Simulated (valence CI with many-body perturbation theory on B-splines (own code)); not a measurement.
Results of a calculation; reference values are marked as such.
**Basis-set convergence for Bk LXVI**

Level of theory: valence CI with perturbative core correlation (CI+MBPT): four valence electrons over a frozen Dirac-Fock core [Ar] 3d10, a basis of 9 s, 9 p, 8 d, 6 f, 3 g, 1 h functions for each j, with the one-electron correlation potential Σ1 (screened to all orders), the two-electron term Σ2, the three-electron term Σ3, Breit, model QED; selected single and double excitations, second order for the rest, scaled by the run's own slope (own B-spline code, finite nucleus).

No measured spectrum was set against this ion. As an estimate, large intervals hold to a few tenths of a per cent, small ones and those within an open d or f shell to about a per cent.

The reference run has the lowest level (4s^2 4p1/2^2) J=0 and an ionisation energy of 4945.26 eV. Its largest variational space holds 20000 state functions.

Levels are named by their leading jj configuration (3d3/2^4 stands for four electrons in 3d with j = 3/2), which in mixed levels can hold well under half, so a name can repeat and another be missing.

Changed runs:
A. basis 6 s, 6 p, 5 d, 3 f, 1 g
B. basis 5 s, 5 p, 4 d, 2 f

Excitation energies of the reference run in cm⁻¹, and shifts in cm⁻¹:

| Level | Reference | A | B |
| --- | --- | --- | --- |
| (4s^2 4p1/2 4p3/2) J=1 | 3312730 | -172 | -586 |
| (4s^2 4p1/2 4p3/2) J=2 | 3361910 | -50 | -107 |
| (4s 4p1/2^2 4p3/2) J=2 | 4624870 | -177 | -530 |
| (4s 4p1/2^2 4p3/2) J=1 | 4793880 | -52 | +17 |
| (4s^2 4p1/2 4d3/2) J=2 | 5221140 | -57 | +154 |
| (4s^2 4p1/2 4d3/2) J=1 | 5451830 | +254 | +1546 |
| (4s^2 4p1/2 4d5/2) J=2 | 6010910 | -18 | +407 |
| (4s^2 4p1/2 4d5/2) J=3 | 6024390 | +115 | +975 |
| (4s 4p1/2^2 4d3/2) J=1 | 6548160 | -110 | +135 |
| (4s 4p1/2^2 4d3/2) J=2 | 6596520 | +11 | +621 |
| (4s^2 4p3/2^2) J=2 | 6714020 | -196 | -570 |
| (4s^2 4p3/2^2) J=0 | 6822450 | -63 | -72 |
| Ionisation energy (eV) | 4945.26 | -0.05 | -0.18 |

Run times: 3 timed runs behind this took 23 to 49 s of wall time each, on one thread of Arm Neoverse V1. The hosts were shared, so the times are rough.
